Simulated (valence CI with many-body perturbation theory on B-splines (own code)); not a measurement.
# Forbidden lines of Ts LXXXV

Method: relativistic CI+MBPT: five valence electrons over a frozen Dirac-Fock core [Ar] 3d10, a basis of 11 s, 11 p, 10 d, 8 f, 5 g, 2 h functions for each j, with the one-electron correlation potential Σ1 (screened to all orders), the two-electron term Σ2, the three-electron term Σ3, Breit, model QED; selected single and double excitations, second order for the rest, scaled by the run's own slope (own B-spline code, finite nucleus).

No measured spectrum was set against this ion. As an estimate, large intervals hold to a few tenths of a per cent, small ones and those within an open d or f shell to about a per cent. Among the levels kept, up to 2300 cm⁻¹ of a level comes from second order outside the variational space, and about a tenth of that is noise between levels of different J, which matters for small intervals. The start configuration was taken from a lighter ion of the sequence.

Lines 1 to 39 of 39 in falling wavelength, among levels below 2735.3 eV, chosen from the decays that carry over 1 % of a level's rate. Wavelengths and rates use the calculated energies. Electric multipoles are in the length gauge, E1 and E2 with the static RPA response of the core. Weak lines are less certain than strong ones. Lines between different terms over intervals too small for the method are left out, as are lines whose strength nearly cancels. The highest levels of a list are the least certain.

Levels are named by their leading jj configuration (3d3/2^4 stands for four electrons in 3d with j = 3/2), which in mixed levels can hold well under half, so a name can repeat and another be missing. Letters in brackets count levels of one name in rising energy.

| λ vac (nm) | Upper | Lower | Type | A (s⁻¹) | Branch % |
| --- | --- | --- | --- | --- | --- |
| 1.022 | (4s^2 4p1/2 4p3/2 4d5/2) J=7/2 [a] | (4s^2 4p1/2^2 4d5/2) J=5/2 | M1 | 8.08e+09 | 58.4 |
| 1.022 | (4s^2 4p1/2 4p3/2 4d5/2) J=7/2 [a] | (4s^2 4p1/2^2 4d5/2) J=5/2 | E2 | 4.44e+08 | 3.2 |
| 1.014 | (4s^2 4p1/2 4p3/2 4d5/2) J=9/2 | (4s^2 4p1/2^2 4d5/2) J=5/2 | E2 | 3.17e+09 | 58.9 |
| 1.010 | (4s^2 4p1/2 4p3/2 4d3/2) J=5/2 [a] | (4s^2 4p1/2^2 4d3/2) J=3/2 | M1 | 4.32e+09 | 6.4 |
| 1.010 | (4s^2 4p1/2 4p3/2 4d3/2) J=5/2 [a] | (4s^2 4p1/2^2 4d3/2) J=3/2 | E2 | 1.73e+09 | 2.6 |
| 1.008 | (4s^2 4p1/2 4p3/2 4d3/2) J=1/2 [a] | (4s^2 4p1/2^2 4d3/2) J=3/2 | M1 | 8.85e+09 | 12.8 |
| 1.007 | (4s^2 4p1/2 4p3/2^2) J=3/2 | (4s^2 4p1/2^2 4p3/2) J=3/2 | M1 | 1.39e+10 | 89.1 |
| 1.007 | (4s^2 4p1/2 4p3/2^2) J=3/2 | (4s^2 4p1/2^2 4p3/2) J=3/2 | E2 | 1.70e+09 | 10.9 |
| 1.005 | (4s^2 4p3/2^3) J=3/2 | (4s^2 4p1/2 4p3/2^2) J=1/2 | M1 | 3.47e+09 | 2.5 |
| 1.005 | (4s^2 4p3/2^3) J=3/2 | (4s^2 4p1/2 4p3/2^2) J=1/2 | E2 | 2.28e+09 | 1.6 |
| 1.002 | (4s^2 4p1/2 4p3/2 4d3/2) J=7/2 | (4s^2 4p1/2^2 4d3/2) J=3/2 | E2 | 3.55e+09 | 13.6 |
| 1.000 | (4s^2 4p1/2 4p3/2^2) J=5/2 | (4s^2 4p1/2^2 4p3/2) J=3/2 | E2 | 6.21e+09 | 21.7 |
| 1.000 | (4s^2 4p1/2 4p3/2^2) J=5/2 | (4s^2 4p1/2^2 4p3/2) J=3/2 | M1 | 2.33e+09 | 8.1 |
| 0.9944 | (4s^2 4p3/2^3) J=3/2 | (4s^2 4p1/2 4p3/2^2) J=5/2 | E2 | 9.65e+09 | 6.9 |
| 0.9944 | (4s^2 4p3/2^3) J=3/2 | (4s^2 4p1/2 4p3/2^2) J=5/2 | M1 | 3.59e+09 | 2.6 |
| 0.9895 | (4s^2 4p1/2 4p3/2^2) J=1/2 | (4s^2 4p1/2^2 4p3/2) J=3/2 | M1 | 7.24e+09 | 61.6 |
| 0.9895 | (4s^2 4p1/2 4p3/2^2) J=1/2 | (4s^2 4p1/2^2 4p3/2) J=3/2 | E2 | 4.48e+09 | 38.1 |
| 0.9874 | (4s^2 4p3/2^3) J=3/2 | (4s^2 4p1/2 4p3/2^2) J=3/2 | M1 | 1.44e+10 | 10.3 |
| 0.9874 | (4s^2 4p3/2^3) J=3/2 | (4s^2 4p1/2 4p3/2^2) J=3/2 | E2 | 1.92e+09 | 1.4 |
| 0.7049 | (4s 4p1/2^2 4d3/2 4f5/2) J=7/2 [a] | (4s^2 4p1/2^2 4f5/2) J=5/2 | E2 | 2.69e+09 | 1.0 |
| 0.7004 | (4s 4p1/2^2 4d3/2 4f5/2) J=9/2 | (4s^2 4p1/2^2 4f5/2) J=5/2 | E2 | 2.07e+10 | 7.6 |
| 0.7003 | (4s 4p1/2^2 4d3/2 4d5/2) J=9/2 | (4s^2 4p1/2^2 4d5/2) J=5/2 | E2 | 1.44e+10 | 2.9 |
| 0.7001 | (4s 4p1/2^2 4p3/2 4d3/2) J=5/2 [a] | (4s^2 4p1/2^2 4p3/2) J=3/2 | E2 | 1.16e+10 | 3.2 |
| 0.6999 | (4s 4p1/2^2 4d3/2 4f7/2) J=9/2 | (4s^2 4p1/2^2 4f7/2) J=7/2 | E2 | 1.12e+10 | 1.2 |
| 0.6990 | (4s 4p1/2^2 4d3/2^2) J=3/2 | (4s^2 4p1/2^2 4d3/2) J=3/2 | E2 | 1.08e+10 | 3.6 |
| 0.6959 | (4s 4p1/2^2 4p3/2 4d3/2) J=7/2 | (4s^2 4p1/2^2 4p3/2) J=3/2 | E2 | 2.12e+10 | 6.7 |
| 0.6948 | (4s 4p1/2^2 4d3/2^2) J=5/2 | (4s^2 4p1/2^2 4d3/2) J=3/2 | E2 | 4.05e+10 | 10.5 |
| 0.6893 | (4s 4p1/2^2 4d3/2^2) J=1/2 | (4s^2 4p1/2^2 4d3/2) J=3/2 | E2 | 2.96e+10 | 8.0 |
| 0.6140 | (4s 4p1/2^2 4d5/2^2) J=7/2 | (4s^2 4p1/2^2 4d5/2) J=5/2 | E2 | 9.76e+10 | 1.3 |
| 0.6138 | (4s 4p1/2^2 4d5/2^2) J=3/2 | (4s^2 4p1/2^2 4d5/2) J=5/2 | E2 | 8.32e+10 | 1.4 |
| 0.6124 | (4s 4p1/2^2 4d3/2 4d5/2) J=3/2 [b] | (4s^2 4p1/2^2 4d3/2) J=3/2 | E2 | 3.52e+10 | 1.0 |
| 0.6121 | (4s 4p1/2^2 4d3/2 4d5/2) J=1/2 | (4s^2 4p1/2^2 4d3/2) J=3/2 | E2 | 6.52e+10 | 2.0 |
| 0.6112 | (4s 4p1/2^2 4p3/2 4d5/2) J=1/2 | (4s^2 4p1/2^2 4p3/2) J=3/2 | E2 | 5.90e+10 | 1.7 |
| 0.5837 | (4s^2 4p1/2 4d5/2 4f5/2) J=7/2 [b] | (4s^2 4p1/2^2 4d5/2) J=5/2 | E2 | 7.35e+10 | 1.4 |
| 0.5829 | (4s^2 4p1/2 4d5/2 4f5/2) J=5/2 [b] | (4s^2 4p1/2^2 4d5/2) J=5/2 | E2 | 6.34e+10 | 1.2 |
| 0.5811 | (4s^2 4p1/2 4d5/2 4f5/2) J=3/2 [b] | (4s^2 4p1/2^2 4d5/2) J=5/2 | E2 | 6.72e+10 | 1.3 |
| 0.5803 | (4s^2 4p1/2 4p3/2 4f5/2) J=1/2 | (4s^2 4p1/2^2 4p3/2) J=3/2 | E2 | 6.76e+10 | 3.2 |
| 0.5798 | (4s^2 4p1/2 4d5/2 4f5/2) J=1/2 [b] | (4s^2 4p1/2^2 4d5/2) J=5/2 | E2 | 7.06e+10 | 1.4 |
| 0.5792 | (4s^2 4p1/2 4d3/2 4f5/2) J=1/2 | (4s^2 4p1/2^2 4d3/2) J=3/2 | E2 | 6.93e+10 | 2.8 |

Time and hardware: the run behind this took 4.7 min (wall time) on one thread of Arm Neoverse V1. The host was shared with other jobs.
